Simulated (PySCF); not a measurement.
Isomers of C5H13N2 (doublet state), one GFN2-xTB conformer each. Single-point energies are computed at B3LYP/pcH-1 (PySCF, gas phase, no added dispersion term), electronic only. GFN2-xTB treats the open shell by occupation alone, and not every SCF solution was tested for stability.

Question: Rank them by B3LYP/pcH-1 energy, lowest first (kJ/mol).
A. `[CH3:1][CH2:2][C@@H:3]([NH2:4])[CH2:5][N:6][CH3:7]` (doublet state) with C1–C2–C3–N4 63°, C2–C3–N4–H 62° and -177°, C2–C3–C5–N6 -66°, C3–C5–N6–C7 106°
B. `[CH2:1][CH2:2][CH2:3][NH:4][CH2:5][CH2:6][NH2:7]` (doublet state) with H–C1–C2–C3 46° and -135°, C1–C2–C3–N4 67°, C2–C3–N4–C5 -177°, C3–N4–C5–C6 73°, N4–C5–C6–N7 54°
C. `[CH3:1][C@@H:2]([CH2:3][NH2:4])[CH2:5][CH2:6][NH:7]` (doublet state) with C1–C2–C3–N4 77°, C2–C3–N4–H -179° and 66°, C1–C2–C5–C6 -162°, C2–C5–C6–N7 85°, C5–C6–N7–H 63°
D. `[CH3:1][CH2:2][C@H:3]([CH2:4][NH:5])[CH2:6][NH2:7]` (doublet state) with C1–C2–C3–C4 -173°, C2–C3–C4–N5 175°, C3–C4–N5–H 149°, C2–C3–C6–N7 -177°, C3–C6–N7–H 70° and -44°
E. `[CH3:1][CH2:2][CH:3][NH:4][CH2:5][CH2:6][NH2:7]` (doublet state) with C1–C2–C3–N4 76°, C2–C3–N4–C5 171°, C3–N4–C5–C6 169°, N4–C5–C6–N7 -177°, C5–C6–N7–H -58° and 61°
F. `[CH3:1][CH2:2][C:3]([CH2:4][NH2:5])[CH2:6][NH2:7]` (doublet state) with C1–C2–C3–C4 107°, C2–C3–C4–N5 -50°, C3–C4–N5–H -65° and 177°, C2–C3–C6–N7 -144°, C3–C6–N7–H 61° and 180°
G. `[CH3:1][CH2:2][CH2:3][NH:4][CH:5][CH2:6][NH2:7]` (doublet state) with C1–C2–C3–N4 179°, C2–C3–N4–C5 -164°, C3–N4–C5–C6 -171°, N4–C5–C6–N7 -77°, C5–C6–N7–H 57° and -60°

Answer: G (0.0), E (3.8), F (17.2), A (23.8), D (49.8), B (53.4), C (68.2).

Neighbours under 21 kJ/mol apart (CCCN[CH]CN and CC[CH]NCCN; CC[CH]NCCN and CC[C](CN)CN; CC[C](CN)CN and CC[C@@H](N)C[N]C; CC[C@H](C[NH])CN and [CH2]CCNCCN; others) can change places with a better method, another conformer or zero-point energy. GFN2-xTB itself gives, in the same order: 7.9, 14.6, 53.2, 0.0, 36.6, 78.9, 50.3. GFN2-xTB puts CC[C@@H](N)C[N]C lowest instead; measured from each level's own lowest isomer, the values differ by up to 36.0 kJ/mol (CC[C](CN)CN: 53.2 against 17.2).

Run times: 7 timed runs behind this (inputs of 20 atoms) took 64 s to 2.3 min of wall time each (median 80 s), on one thread of various Arm Neoverse processors. The hosts were shared with other jobs, which can slow a run.
